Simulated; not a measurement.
Species: Rf III. Configuration: [Xe] 4f14 5d10 5f14 6s1.5 6p6 7s2 6d0.5 (fractional occupations, a model configuration).

All-electron calculation, scalar-relativistic Kohn-Sham, LDA (Slater exchange, Perdew-Wang correlation), spin-polarised, spherical densities, point nucleus; open shells are filled with parallel spins first (spin-orbit coupling, left out, can overturn this in heavy ions). Program: a radial shooting solver on a logarithmic mesh with Libxc functionals.

Energy parts (hartree):
| part | energy |
|---|---|
| total | -38504.1035 |
| kinetic | 48563.1501 |
| electron-nucleus | -100447.3420 |
| Hartree | 13954.5761 |
| exchange-correlation | -574.4876 |

Orbitals (lengths in bohr, moments of r in powers of bohr; <r^-3> diverges for s and p1/2; r(90%) holds 90 % of the orbital's charge):
orbital  occ.  eigenvalue (hartree)  r(90%)       <r^4>  <r^-3>   <1/r>
1s up       1             -5814.592  0.0211   9.752e-08       -   158.2
1s down     1             -5814.589  0.0211   9.752e-08       -   158.2
2s up       1             -1143.271  0.0740  0.00001250       -   37.26
2s down     1             -1143.269  0.0740  0.00001250       -   37.26
2p up       3             -897.6113  0.0752  0.00001339   81770   28.35
2p down     3             -897.6098  0.0752  0.00001339   81770   28.35
3s up       1             -300.0715   0.180   0.0004414       -   13.48
3s down     1             -300.0702   0.180   0.0004414       -   13.48
3p up       3             -233.8145   0.194   0.0005956   20840   11.04
3p down     3             -233.8132   0.194   0.0005956   20840   11.04
3d up       5             -187.7925   0.184   0.0004701    2027   10.07
3d down     5             -187.7912   0.184   0.0004701    2027   10.07
4s up       1             -82.32443   0.373    0.008435       -   5.903
4s down     1             -82.32248   0.373    0.008435       -   5.903
4p up       3             -60.84741   0.415     0.01279    5840   4.960
4p down     3             -60.84528   0.415     0.01278    5840   4.960
4d up       5             -43.31927   0.438     0.01560   529.5   4.464
4d down     5             -43.31696   0.438     0.01560   529.5   4.464
4f up       7             -26.04331   0.436     0.01514   123.3   4.122
4f down     7             -26.04113   0.436     0.01514   123.3   4.122
5s up       1             -20.13435   0.737      0.1311       -   2.760
5s down     1             -20.13056   0.737      0.1311       -   2.760
5p up       3             -13.14640   0.851      0.2311    1570   2.306
5p down     3             -13.14189   0.851      0.2309    1570   2.306
5d up       5              -7.01414   0.997      0.4315   120.9   1.944
5d down     5              -7.00756   0.997      0.4305   121.1   1.945
6s up       1              -3.64488    1.60       2.918       -   1.183
6s down   0.5              -3.62742    1.60       2.915       -   1.184
6p up       3              -1.98591    2.06       7.841   253.0  0.9061
6p down     3              -1.96756    2.06       7.866   252.9  0.9058
5f up       7              -1.42909    1.46       2.076   16.58   1.417
5f down     7              -1.41735    1.45       2.063   16.64   1.419
7s up       1              -0.78299    3.93       103.6       -  0.4557
7s down     1              -0.77240    3.96       106.0       -  0.4531
6d up     0.5              -0.71990    3.26       48.05   9.569  0.5824
6d down     0              -0.70520    3.29       49.60   9.430  0.5792

The highest occupied level is 6d up at -19.590 eV. Summed over all electrons, <r^2> = 62.03 bohr^2, which gives a Langevin (diamagnetic) susceptibility term of -49.1 x 10^-6 cm^3/mol.

Timing: the calculation behind this took 0.53 s (wall time) on one thread (processor not recorded).
